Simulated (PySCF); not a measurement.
Isomers of C3H9ClOSi3, mass 179.965 u with the commonest isotopes. Method: PBE0/pcSseg-1 in PySCF (dipole) on a GFN2-xTB geometry, gas phase. One conformer each, none proved a minimum here; rigid rotors.

Question: Order these by rotational constant C, smallest first.
A. `C=C1[SiH2]O[SiH2][Si@]1(C)Cl`
B. `[CH2:1]=[C:2]1[SiH2:3][O:4][Si@@:5]1([CH3:6])[SiH2:7][Cl:8]` with O4–Si5–Si7–Cl8 -164°
C. `[CH2:1]=[C:2]1[SiH2:3][SiH2:4][O:5][SiH2:6][C@H:7]1[Cl:8]` with C1–C2–Si3–Si4 -128°, C2–Si3–Si4–O5 -1°, Si3–Si4–O5–Si6 -19°, Si4–O5–Si6–C7 0°

Answer: B (556.8 MHz), A (672.6 MHz), C (847.2 MHz).

Question: Order these by out-of-plane moment Σ m c² = (Ia + Ib − Ic)/2, largest first.
A. `C=C1[SiH2]O[SiH2][Si@]1(C)Cl`
B. `[CH2:1]=[C:2]1[SiH2:3][SiH2:4][O:5][SiH2:6][C@H:7]1[Cl:8]` with C1–C2–Si3–Si4 -128°, C2–Si3–Si4–O5 -1°, Si3–Si4–O5–Si6 -19°, Si4–O5–Si6–C7 0°
C. `[CH2:1]=[C:2]1[SiH2:3][O:4][Si@@:5]1([CH3:6])[SiH2:7][Cl:8]` with O4–Si5–Si7–Cl8 -164°

Answer: B (172.89 u·Å²), C (132.77 u·Å²), A (116.86 u·Å²).

Question: Order these by radius of gyration √(Σ m r²/M), largest first.
A. `C=C1[SiH2]O[SiH2][Si@]1(C)Cl`
B. `[CH2:1]=[C:2]1[SiH2:3][SiH2:4][O:5][SiH2:6][C@H:7]1[Cl:8]` with C1–C2–Si3–Si4 -128°, C2–Si3–Si4–O5 -1°, Si3–Si4–O5–Si6 -19°, Si4–O5–Si6–C7 0°
C. `[CH2:1]=[C:2]1[SiH2:3][O:4][Si@@:5]1([CH3:6])[SiH2:7][Cl:8]` with O4–Si5–Si7–Cl8 -164°

Answer: C (2.404 Å), A (2.196 Å), B (2.068 Å).

```csv
SMILES,point group,Ia (u·Å²),Ib (u·Å²),Ic (u·Å²),κ,μa (D),μb (D),μc (D)
C=C1[SiH2][SiH2]O[SiH2][C@H]1Cl,C1,449.78,492.52,596.51,0.29,0.49,0.66,1.49
C=C1[SiH2]O[Si@@]1(C)[SiH2]Cl,C1,290.47,882.78,907.71,-0.97,1.79,1.19,0.12
C=C1[SiH2]O[SiH2][Si@]1(C)Cl,C1,381.63,603.45,751.35,-0.49,0.18,0.92,1.55
```

Run times: 3 timed runs behind this (PBE0/pcSseg-1 NMR shielding; inputs of 17 atoms) took 52 to 87 s of wall time each, on one thread of various Arm Neoverse and Intel Xeon processors. The hosts were shared with other jobs.
